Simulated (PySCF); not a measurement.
Molecule: SMILES C1([SiH2][NH][GeH3])CC1, C$_{3}$H$_{11}$GeNSi.

Cartesian coordinates in Å; atom numbers follow the order of the lines, from 1:
```xyz
17

Ge    1.673    0.705    0.490
N     0.855   -0.801    1.159
Si   -0.652   -1.484    0.626
C    -1.769   -0.103    0.073
C    -2.822   -0.355   -0.979
C    -1.621    0.456   -1.327
H     0.759    1.926    0.694
H     2.982    0.878    1.282
H     1.995    0.569   -1.015
H     1.468   -1.393    1.712
H    -1.236   -2.281    1.751
H    -0.522   -2.406   -0.557
H    -2.037    0.631    0.842
H    -3.780    0.159   -0.869
H    -2.903   -1.362   -1.400
H    -0.872    0.011   -1.990
H    -1.741    1.536   -1.456
```

Geometry PBE0-D3(BJ)/def2-SVP throughout; GIAO in PySCF 2.14.0 with density-fitted response routines, gas phase, one conformer, non-relativistic; equivalent atoms averaged; functional PBE0.

(1) How do the absolute shieldings σ depend on the basis set? (a selection of nuclei; ppm; last column core-seconds on shared hosts with different chips, so compare them loosely)

(2) Which nucleus among those listed moves most, in ppm?

(3) Taking the largest basis, def2-TZVP (275 functions), as the yardstick, rank the others by their worst heavy-atom deviation.

Results:

(1) 
| basis set | functions | Ge1 | N2 | Si3 | C5/C6 | C4 | H11/H12 | H14/H17 | H13 | H10 | core-s |
| --- | --- | --- | --- | --- | --- | --- | --- | --- | --- | --- | --- |
| STO-3G | 58 | 2090.9 | 389.8 | 542.4 | 220.1 | 233.9 | 30.48 | 32.00 | 32.68 | 36.46 | 6.8 |
| pcSseg-0 | 96 | 1676.3 | 295.6 | 380.5 | 188.7 | 201.5 | 27.76 | 31.95 | 32.99 | 35.01 | 12 |
| 6-31G | 98 | 1776.5 | 282.8 | 437.1 | 195.0 | 203.2 | 27.95 | 31.68 | 32.61 | 34.55 | 14 |
| 6-31G* | 128 | 1633.6 | 270.3 | 414.3 | 190.3 | 198.6 | 27.13 | 31.12 | 32.01 | 33.04 | 20 |
| cc-pVDZ | 156 | 1672.8 | 274.2 | 434.3 | 192.4 | 200.2 | 26.71 | 30.65 | 31.51 | 32.18 | 26 |
| def2-SVP | 161 | 1605.0 | 272.2 | 431.8 | 190.6 | 199.3 | 26.73 | 30.75 | 31.60 | 32.10 | 24 |
| pcSseg-1 | 188 | 1476.2 | 268.8 | 367.0 | 180.9 | 190.5 | 26.72 | 30.55 | 31.48 | 31.94 | 28 |
| aug-cc-pVDZ | 254 | 1656.9 | 270.8 | 424.9 | 191.9 | 200.0 | 26.62 | 30.66 | 31.56 | 32.13 | 49 |
| def2-TZVP | 275 | 1507.2 | 264.2 | 347.0 | 183.7 | 192.1 | 26.64 | 30.75 | 31.66 | 32.22 | 60 |

(2) Ge1 (germanium bonded to N, 3 H): from 1476.2 ppm with pcSseg-1 to 2090.9 ppm with STO-3G. The smallest spread is 1.45 ppm, at H14/H17. Proton shifts span only some 12 ppm, so a few tenths of a ppm matter as much there as several ppm in carbon.

(3) pcSseg-1 31.0 ppm (188 functions), def2-SVP 97.8 ppm (161 functions), 6-31G* 126.5 ppm (128 functions), aug-cc-pVDZ 149.7 ppm (254 functions), cc-pVDZ 165.6 ppm (156 functions), pcSseg-0 169.2 ppm (96 functions), 6-31G 269.4 ppm (98 functions), STO-3G 583.7 ppm (58 functions).

Relativistic effects, spin–orbit coupling among them, are left out; they matter for Ge and for the light atoms bonded to it.

A small basis that lands close on one nucleus may do so by chance; judge by the trend and by all nuclei.
